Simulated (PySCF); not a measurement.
Cartesian coordinates in Å; atom numbers follow the order of the lines, from 1:
```xyz
20

C    -3.152   -0.413   -0.999
O    -2.481    0.202    0.067
C    -1.136    0.498   -0.221
C    -0.508    1.189    0.971
N    -1.079    1.436    2.058
C     0.932    1.600    0.789
C     1.763    0.459    0.457
C     2.436   -0.501    0.179
Si    3.472   -1.972   -0.227
H    -2.672   -1.357   -1.282
H    -3.184    0.243   -1.879
H    -4.166   -0.608   -0.657
H    -0.569   -0.421   -0.443
H    -1.064    1.154   -1.105
H    -2.049    1.130    2.097
H     1.278    2.056    1.720
H     0.999    2.340   -0.015
H     3.960   -2.561    1.021
H     2.628   -2.927   -0.954
H     4.586   -1.536   -1.072
```

Computed data (PySCF): structure optimised with GFN2-xTB, GIAO PBE0/pcSseg-1 shieldings. Isolated molecule, single conformer, no relativistic terms, averaged over atoms made equivalent by symmetry, fast rotation or ring inversion.

δ = σ(ref) − σ, references computed at the same level: $^{13}$C (σ = 186.93 ppm) and $^{1}$H (σ = 31.72 ppm) and $^{29}$Si (σ = 349.16 ppm) vs TMS; $^{17}$O (σ = 336.08 ppm) vs H2O; $^{15}$N (σ = 267.73 ppm) against NH3.

| atoms | nucleus | count | Hirshfeld charge | δ (ppm) |
| --- | --- | --- | --- | --- |
| C3 | $^{13}$C | 1 | 0.00 | 76.6 |
| Si9 | $^{29}$Si | 1 | 0.34 | -99.5 |
| H18/H19/H20 | $^{1}$H | 3 | -0.07 | 4.23 |
| C8 | $^{13}$C | 1 | -0.18 | 82.9 |
| C4 | $^{13}$C | 1 | 0.10 | 174.2 |
| C6 | $^{13}$C | 1 | -0.06 | 32.9 |
| O2 | $^{17}$O | 1 | -0.13 | ? |
| N5 | $^{15}$N | 1 | -0.23 | ? |
| C1 | $^{13}$C | 1 | -0.04 | 60.6 |
| H15 | $^{1}$H | 1 | 0.10 | 11.32 |
| H16/H17 | $^{1}$H | 2 | 0.06 | 3.39 |
| C7 | $^{13}$C | 1 | -0.02 | ? |
| H13/H14 | $^{1}$H | 2 | 0.04 | 4.17 |
| H10/H11/H12 | $^{1}$H | 3 | 0.04 | ? |

**Question.** Fill in the missing shifts.

**Answer.** 
- C7: 115.2 ppm, carbon bonded to 2 C
- H10/H11/H12: 3.64 ppm, hydrogen on a carbon bonded to O
- O2: 11.8 ppm, oxygen bonded to 2 C
- N5: 344.5 ppm, nitrogen bonded to C, H

OH and NH positions are those of a molecule without intermolecular hydrogen bonds; in solution they move with solvent, concentration and temperature, and exchange usually removes their couplings. Shifts are as computed. Against solution values, carbons near 30 ppm lie about +3 ppm off and those near 130 ppm about +5 ppm. Of 1211 compounds with measured shifts, 218 miss one by over three times the rms of a fit or turn the order of signals round; such compounds aren't used in these exercises. Experimental scales use liquid or dissolved standards, which lie at an offset from isolated NH3 (liquid NH3: subtract about 20 ppm) and H2O (liquid H2O: subtract about 36 ppm). Unscaled 15N shifts of sp2 nitrogen come out 20 to 40 ppm too high even then.

The PBE0/pcSseg-1 NMR shielding run behind this (20 atoms in its input) took 56 s on one thread of Arm Neoverse V1, with a peak memory of 0.96 GiB. The host was shared with other jobs, which can slow a run.
